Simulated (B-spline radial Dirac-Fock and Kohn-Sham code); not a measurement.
Photoabsorption cross section of Fr⁶⁺ by shell

System: the Fr⁶⁺ ion, configuration [Xe] 4f14 5d10 6s2 6p1.

The run's input, task.json:

```json
{"items": [{
  "Z": 87,
  "q": 6,
  "cfg": [[1, 0, 2], [2, 0, 2], [2, 1, 6], [3, 0, 2], [3, 1, 6], [3, 2, 10], [4, 0, 2], [4, 1, 6], [4, 2, 10], [4, 3, 14], [5, 0, 2], [5, 1, 6], [5, 2, 10], [6, 0, 2], [6, 1, 1]],
  "A": 223,
  "rrms": 5.6951,
  "do": ["binding", "quiet", "photo"],
  "hv": [21.22, 150, 200, 290.0, 400, 590.0, 734.0, 1000, 2000, 3380.0, 8047.8, 21800.0, 23800.0, 79200.0, 80000, 173000.0]
}]}
```

Run with: `python xray_run.py task.json out`

The computed values come from a radial finite-basis atomic code: independent-particle photoionisation in a Dirac-Hartree-Slater potential with a Latter tail, all multipoles, thresholds from Dirac-Fock ΔSCF.

Computed thresholds (eV): K 101204.0, L1 18719.2, L2 17979.5, L3 15104.2, M1 4733.0, M2 4400.6, M3 3741.9, M4 3210.4, M5 3075.2, N1 1234.7, N2 1087.2, N3 919.2, N4 681.3, N5 650.0, N6 336.6, N7 329.2, O1 313.6, O2 257.2, O3 221.4, O4 136.7, O5 131.7, P1 93.86, P2 79.68, P3 72.86.

```csv
photon energy (eV),total (b),K (%),L (%),M (%),N (%),O (%),P (%)
150,1.239e+06,–,–,–,–,93.7,6.3
200,376500,–,–,–,–,85.7,14.3
290,489800,–,–,–,–,93.4,6.6
400,4.237e+06,–,–,–,89.5,10.0,0.5
590,3.997e+06,–,–,–,91.5,8.1,0.3
734,3.450e+06,–,–,–,92.1,7.6,0.3
1000,2.218e+06,–,–,–,91.6,8.2,0.3
2000,580100,–,–,–,88.9,10.8,0.4
3380,636200,–,–,71.8,24.4,3.6,0.1
8047.8,95990,–,–,76.9,19.3,3.6,0.2
21800,28720,–,74.7,19.2,4.9,1.0,0.1
23800,22930,–,74.9,19.1,4.9,1.0,0.1
79200,927.5,–,75.9,18.2,4.7,1.1,0.1
80000,902.4,–,75.9,18.2,4.7,1.1,0.1
173000,527.7,79.1,15.8,3.8,1.0,0.2,0.0
```
